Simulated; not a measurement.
An input meant for (KI)2 ring (K2I2) (charge 0, singlet).

```yaml
crystal:
  periodic: [false, false, false]
  atoms:
    - {symbol: K, position_ang: [1.749571, 1.647609, -4.006450]}
    - {symbol: I, position_ang: [-3.037643, 4.549016, 0.544433]}
    - {symbol: K, position_ang: [-1.757542, -1.652322, 4.000942]}
    - {symbol: I, position_ang: [3.045614, -4.544324, -0.538924]}
basis:
  gaussian: {orbitals: def2-mTZVP, nuclear_model: gaussian}
hamiltonian: {xc: {name: B3LYP}}
scf: {omitted_lower_state_checks: [starts]}
```

```sh
$ dft run in.yaml --threads 4 --pin off --events-out ev --progress --plain --max-ram 3916MiB
```

It prints (some lines left out):

```
Functional definition: B3LYP
  name "B3LYP"
  cite "Stephens, Devlin, Chabalowski & Frisch, J. Phys. Chem. 98, 11623 (1994) doi:10.1021/j100096a001"
  cite "Becke, Phys. Rev. A 38, 3098 (1988) doi:10.1103/PhysRevA.38.3098"
  cite "Lee, Yang & Parr, Phys. Rev. B 37, 785 (1988) doi:10.1103/PhysRevB.37.785"
  cite "Vosko, Wilk & Nusair, Can. J. Phys. 58, 1200 (1980) doi:10.1139/p80-159"
  parameter a0 = 0.2
  parameter ax = 0.72
  parameter ac = 0.81
  exchange = (1 - a0 - ax)*slater_x + ax*b88_x + a0*exact_x
  correlation = (1 - ac)*vwn_rpa_c + ac*lyp_c
these checks for a lower state are left out or cut short: starts
1115 factors; integrals over basis functions are off by at most 1.5e-4 eV
mean field evaluation 1: about -48850.7025 eV, gradient 2.4e1 eV
mean field evaluation 2: about -48777.7189 eV, gradient 1.1e2 eV
mean field evaluation 4: about -48822.5225 eV, gradient 4.0e1 eV
mean field evaluation 8: about -48853.3885 eV, gradient 5.0e-1 eV
mean field evaluation 16: about -48853.3824 eV, gradient 2.5e-3 eV
mean field -48853.38241658 eV, -1795.3286897974 hartree, gradient 3.0e-6 eV, S^2 0.000000; 0 other end points of the search recorded, 0 dependent functions left out
reference -48853.38277680 eV, -1795.3287030354 hartree; 44, 44 occupied and 64, 64 virtual orbitals, 1115 factors
Total energy: -48853.38277680 eV, -1795.3287030354 hartree
Checks for a lower state left out: starts
```

(1) What is wrong with this run?

## Answers

(1) The geometry is stretched to more than twice its size. The calculation finished and met its thresholds. The result belongs to that input, not to the species as meant.

The calculation behind this (4 atoms in its input) took 1.9 s of wall time on 4 threads of Arm Neoverse V1. The host was shared with other jobs. The program was a development build.
